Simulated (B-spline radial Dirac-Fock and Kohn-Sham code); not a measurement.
**Core and valence levels of Fm²⁺**

System: Fm²⁺, [Rn] 5f12; nuclear rms radius 5.8852 fm (A = 257).

These are calculated numbers from a radial finite-basis atomic code; the model is multi-electron Dirac-Fock with separately optimised hole states, Breit and Lamb-shift corrections added in first order. Correlation and solid-state effects are left out. Energies are counted from the vacuum level. Subshells whose hole state is unreliable or did not converge are left out.

All terms are in eV, carry their sign (relaxation lowers the binding energy) and add up to the binding energy; ⟨r⟩ is the mean radius of the orbital in the initial state.

| subshell | −ε (Koopmans) | relaxation | Gaunt | retardation | self-energy | vacuum polarisation | binding energy | ⟨r⟩ (bohr) |
| --- | --- | --- | --- | --- | --- | --- | --- | --- |
| 1s | 143045.7 | -115.32 | -714.90 | 69.69 | -483.82 | 137.64 | 141939.0 | 0.012 |
| 2s | 27818.5 | -69.96 | -91.22 | 7.36 | -84.09 | 23.45 | 27604.1 | 0.049 |
| 2p1/2 | 26883.8 | -76.46 | -152.47 | 13.36 | -11.25 | 3.77 | 26660.7 | 0.040 |
| 2p3/2 | 21031.8 | -68.49 | -91.80 | 22.98 | -7.87 | -0.65 | 20886.0 | 0.051 |
| 3s | 7307.1 | -41.32 | -18.85 | 1.60 | -19.78 | 5.57 | 7234.3 | 0.129 |
| 3p1/2 | 6878.9 | -43.17 | -31.08 | 2.16 | -3.21 | 1.00 | 6804.6 | 0.121 |
| 3p3/2 | 5489.1 | -38.73 | -18.17 | 4.80 | -2.19 | -0.20 | 5434.6 | 0.141 |
| 3d3/2 | 4828.4 | -42.80 | -13.80 | 1.41 | 1.12 | -0.23 | 4774.1 | 0.121 |
| 3d5/2 | 4563.1 | -41.42 | -9.77 | 1.54 | 0.47 | -0.21 | 4513.7 | 0.127 |
| 4s | 2007.4 | -21.15 | -4.60 | 0.40 | -5.45 | 1.55 | 1978.1 | 0.279 |
| 4p1/2 | 1807.8 | -21.43 | -7.64 | 0.50 | -0.80 | 0.27 | 1778.7 | 0.276 |
| 4p3/2 | 1426.2 | -19.06 | -4.02 | 1.20 | -0.53 | -0.07 | 1403.7 | 0.314 |
| 4d3/2 | 1112.5 | -19.54 | -2.47 | 0.21 | 0.33 | -0.07 | 1091.0 | 0.308 |
| 4d5/2 | 1044.4 | -18.88 | -1.47 | 0.25 | 0.17 | -0.07 | 1024.4 | 0.318 |
| 5s | 488.4 | -9.73 | -1.11 | 0.09 | -1.45 | 0.41 | 476.6 | 0.572 |
| 5p1/2 | 404.1 | -9.37 | -1.79 | 0.10 | -0.19 | 0.07 | 392.9 | 0.589 |
| 5p3/2 | 306.3 | -7.84 | -0.84 | 0.28 | -0.11 | -0.02 | 297.8 | 0.668 |
| 5d3/2 | 180.9 | -6.86 | -0.36 | 0.02 | 0.09 | -0.02 | 173.7 | 0.733 |
| 5d5/2 | 165.9 | -6.39 | -0.15 | 0.04 | 0.05 | -0.02 | 159.4 | 0.761 |
| 5f | 26.79 | -3.55 | 0.13 | -0.03 | 0.04 | -0.01 | 23.38 | 1.111 |
| 6s | 85.86 | -1.99 | -0.21 | 0.01 | -0.30 | 0.08 | 83.46 | 1.276 |
| 6p1/2 | 58.48 | -1.66 | -0.29 | 0.01 | -0.03 | 0.01 | 56.53 | 1.406 |
| 6p3/2 | 42.07 | -0.98 | -0.11 | 0.04 | -0.01 | 0.00 | 41.01 | 1.674 |

For the deepest level, K (1s), the Breit terms make up -0.455 % of the binding energy, QED -0.244 % and orbital relaxation -0.081 %.

Spin-orbit splittings: 2p 5774.7 eV, 3p 1370.0 eV, 3d 260.3 eV, 4p 375.0 eV, 4d 66.60 eV, 5p 95.17 eV, 5d 14.30 eV.

Going to the tabulated ground configuration of the next ion removes an electron from O6,7 (5f), computed at 23.38 eV. NIST lists 23.2 ± 0.4 eV as the ionisation energy of this species (semi-empirical), -0.18 eV from the computed value, within the stated uncertainty.
